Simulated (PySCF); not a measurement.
## Finite-field polarisability of Si⁺ (silicon, charge +1)

[Ne] 3s2 3p1, 2P determinant. Calculation: PySCF 2.14, in aug-cc-pV(T+d)Z with one added diffuse shell each of s, p, d, f type (7s6p5d3f, 71 functions); no relativity, point nucleus. Frozen: [Ne]. Energy changes in a uniform field (μhartree):

```tsv
axis	F (au)	HF	MP2	CCSD	CCSD(T)
x	0.0032	-98.281	-95.482	-94.134	-94.051
x	0.0064	-393.203	-382.017	-376.621	-376.291
y	0.0031	-98.728	-96.345	-94.319	-94.274
y	0.0062	-395.197	-385.667	-377.558	-377.376
```

By symmetry the remaining axis equals x.

(1) Derive α along x at CCSD(T) from the two fields.

(2) And the mean polarisability at each level?

Answers

(1) With ΔE = −αF²/2 − γF⁴/24, α = −(16 ΔE(F) − ΔE(2F))/(6F²) = 18.37 bohr³.

(2) The components xx, yy, zz at CCSD(T) are 18.37, 19.62, 18.37, the third axis being equal by symmetry to one of the two computed. Means: HF 19.64, MP2 19.11, CCSD 18.80, CCSD(T) 18.78 bohr³.
